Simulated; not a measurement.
Hydroxymethylene, CH2O, SMILES `[CH]O`, lower singlet in its cis conformer, which lies above the trans one (charge 0, multiplicity 1). This singlet lies 0.96 eV below the relaxed triplet at the level composite: frozen-core CCSD(T) with HF/cc-pVQZ and the correlation energy extrapolated as X^-3 from cc-pVTZ and cc-pVQZ, plus CCSDT(Q) minus CCSD(T) in cc-pVDZ.

Cartesian coordinates (Å):
```xyz
4

C      0.6305     0.5399     0.0044
O     -0.6639     0.4349    -0.0031
H      1.0500    -0.5012     0.0051
H     -1.0166    -0.4737    -0.0065
```
Charge 0, spin multiplicity 1.

Frozen-core energies in 6-31g from the program at a geometry from PBE0-D3(BJ)/def2-TZVP; the HF reference has <S^2> = 0.00 (restricted, and unstable towards unrestricted orbitals) and the T1 diagnostic is 0.021.

```json
[
 {"level": "HF", "energy (Ha)": "-113.71487"},
 {"level": "MP2", "energy (Ha)": "-113.91088"},
 {"level": "CCSD", "energy (Ha)": "-113.92875"}
]
```

**Question.** Estimate the energies of CCSD(T), CCSDT, CCSDT(Q) and CCSDTQ, and give each level's difference from CCSDTQ.

**Answer.** 
| level | energy (Ha) | difference from CCSDTQ (mHa) |
|---|---|---|
| MP2 | -113.91088 | 24.34 |
| CCSD | -113.92875 | 6.47 |
| CCSD(T) | -113.93408 | 1.14 |
| CCSDT | -113.93464 | 0.58 |
| CCSDT(Q) | -113.93528 | -0.06 |
| CCSDTQ | -113.93522 | 0.00 |
